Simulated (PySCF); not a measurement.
Species: [Pd(CO)Cl3]-, CCl3OPd (charge -1 and singlet state).
Cartesian coordinates in Å at the PBE0-D3(BJ)/def2-SVP level; atoms count from 1:
```
atom  x, y, z in Å
Pd1   -0.466   -0.001    0.006
C2     1.390    0.005   -0.014
O3     2.529    0.008   -0.028
Cl4   -0.349    2.334   -0.046
Cl5   -2.774   -0.011    0.027
Cl6   -0.330   -2.335    0.056
```

Computed, not measured: PySCF, TDDFT CAM-B3LYP/def2-SVPD, vertical, gas phase, core orbitals frozen in the response, def2 core potentials past Kr. Spin–orbit coupling is left out. The geometry's basis has no diffuse functions, a weakness for an anion.

Frontier orbitals with the atoms that hold most of them (Löwdin shares over 4%, at most four atoms; ? is withheld):

```json
{"orbital": "LUMO+2", "ε (eV)": "3.50", "atoms": "C2 47%, O3 32%, Pd1 11%, Cl6 4%"}
{"orbital": "LUMO+1", "ε (eV)": "2.94", "atoms": "C2 40%, O3 28%, Pd1 23%"}
{"orbital": "LUMO", "ε (eV)": "1.90", "atoms": "?"}
{"orbital": "HOMO", "ε (eV)": "-4.88", "atoms": "?"}
{"orbital": "HOMO-1", "ε (eV)": "-5.05", "atoms": "Cl5 77%, Pd1 11%, Cl4 5%, Cl6 5%"}
{"orbital": "HOMO-2", "ε (eV)": "-5.08", "atoms": "Cl6 36%, Cl4 36%, Pd1 28%"}
{"orbital": "HOMO-3", "ε (eV)": "-5.34", "atoms": "Cl4 39%, Cl6 39%, Pd1 20%"}
```

Task: Which atoms hold the HOMO, and with what shares?

Result: Cl5 (bonded to Pd) 79%; Cl6 (bonded to Pd) 8%; Cl4 (bonded to Pd) 8%; Pd1 (bonded to C and 3 Cl) 5%. By element: chlorine 95%, palladium 5%.

Task: Which atoms hold the LUMO, and with what shares?

Result: Pd1 (bonded to C and 3 Cl) 50%; Cl4 (bonded to Pd) 16%; Cl6 (bonded to Pd) 16%; Cl5 (bonded to Pd) 10%. By element: palladium 50%, chlorine 42%.

Task: How does S1 compare with the orbital gap of 6.78 eV?

Result: S1 is at 2.87 eV (f = 0.0000), 3.91 eV below the gap, made of HOMO-2→LUMO (89%), HOMO-10→LUMO (9%). Its leading pair isn't HOMO and LUMO; the energies of that pair differ by 6.97 eV. 

For S1 the Löwdin share of palladium is 28% in HOMO-2 and 50% in LUMO.

Next come S2 at 3.11 eV (f 0.015), HOMO-3→LUMO (62%), HOMO→LUMO (27%); S3 at 3.31 eV (f 0.0002), HOMO-1→LUMO (85%); S4 at 3.31 eV (f 0.0007), HOMO-5→LUMO (84%); S5 at 3.53 eV (f 0.0069), HOMO→LUMO (68%), HOMO-3→LUMO (29%).

Löwdin shares depend on the basis, the more so with diffuse functions.

The TDDFT CAM-B3LYP/def2-SVPD run behind this (6 atoms in its input) took 24 s of wall time on one thread (processor not recorded).
